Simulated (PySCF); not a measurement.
## How methods differ on the fine-structure interval of Cf⁸¹⁺

Cf⁸¹⁺ [Ne] 3s2 3p5 [3p1/2^2 3p3/2^3, M_J = 3/2] → Cf⁸¹⁺ [Ne] 3s2 3p5 [3p1/2^1 3p3/2^4, M_J = 1/2], as a difference of total energies. Computed with PySCF 2.14 in an even-tempered Gaussian basis (17 s from 34 bohr⁻², ratio 2.4; 15 p from 44 bohr⁻², ratio 2.4; 4 d from 150 bohr⁻², ratio 2.6; 4 f from 230 bohr⁻², ratio 2.6), with the two-component X2C-1e Hamiltonian. Correlated levels: 1s2 frozen; the 50 highest virtual spinors dropped. "Screened" scales the spin-orbit matrix elements by Boettger's factors to mimic the two-electron term; Breit and QED terms are absent.

```csv
method,fine-structure interval (cm⁻¹)
GHF (screened spin-orbit),11500000
GMP2 (screened spin-orbit),11499000
GHF (bare spin-orbit),11800000
```
